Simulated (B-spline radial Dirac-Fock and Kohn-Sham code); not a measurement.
# X-ray scattering factor of Md²¹⁺

System: the Md²¹⁺ ion, [Xe] 4f14 5d10 6s2.

Input of the calculation (task.json; shells as n, l, electrons):

```json
{"items": [{
  "Z": 101,
  "q": 21,
  "cfg": [[1, 0, 2], [2, 0, 2], [2, 1, 6], [3, 0, 2], [3, 1, 6], [3, 2, 10], [4, 0, 2], [4, 1, 6], [4, 2, 10], [4, 3, 14], [5, 0, 2], [5, 1, 6], [5, 2, 10], [6, 0, 2]],
  "A": 258,
  "rrms": 5.8921,
  "do": ["scatter"],
  "s": [0.0, 0.05, 0.1, 0.15, 0.2, 0.25, 0.3, 0.35, 0.4, 0.45, 0.5, 0.6, 0.7, 0.8, 0.9, 1.0, 1.1, 1.2, 1.4, 1.6, 1.8, 2.0, 2.5, 3.0, 3.5, 4.0, 5.0, 6.0],
  "pz": [0, 0.1, 0.14, 0.19, 0.25, 0.34, 0.47, 0.63, 0.86, 1.2, 1.6, 2.2, 3.0, 4.0, 5.5, 7.5, 10.0, 14.0, 19.0, 26.0, 35.0],
  "hv_scatter": [1000, 2000, 5000, 20000, 30000, 100000, 200000, 500000]
}]}
```

Command: `python xray_run.py task.json out`

These are calculated numbers from a radial finite-basis atomic code; the model is Dirac-Fock orbitals of the configuration average with a finite nucleus. f₀ is the Fourier transform of the spherical electron density, S the Waller-Hartree incoherent function, and s = sin θ/λ.

| s (Å⁻¹) | f₀ | S |
| --- | --- | --- |
| 0 | 80.000 | 0.000 |
| 0.05 | 79.740 | 0.248 |
| 0.1 | 78.973 | 0.962 |
| 0.15 | 77.730 | 2.064 |
| 0.2 | 76.063 | 3.446 |
| 0.25 | 74.035 | 4.996 |
| 0.3 | 71.722 | 6.621 |
| 0.35 | 69.200 | 8.257 |
| 0.4 | 66.545 | 9.875 |
| 0.45 | 63.826 | 11.466 |
| 0.5 | 61.105 | 13.033 |
| 0.6 | 55.843 | 16.113 |
| 0.7 | 51.023 | 19.111 |
| 0.8 | 46.754 | 21.982 |
| 0.9 | 43.033 | 24.705 |
| 1 | 39.798 | 27.287 |
| 1.1 | 36.967 | 29.732 |
| 1.2 | 34.455 | 32.026 |
| 1.4 | 30.132 | 36.081 |
| 1.6 | 26.473 | 39.457 |
| 1.8 | 23.337 | 42.361 |
| 2 | 20.697 | 44.975 |
| 2.5 | 16.133 | 50.731 |
| 3 | 13.636 | 55.625 |
| 3.5 | 11.959 | 59.585 |
| 4 | 10.450 | 62.622 |
| 5 | 7.759 | 66.816 |
| 6 | 6.000 | 69.680 |

f₀ starts at the number of electrons, 80, and has fallen to half at s ≈ 0.99 Å⁻¹. The sum of ⟨r²⟩ over the electrons is 14.14 bohr².
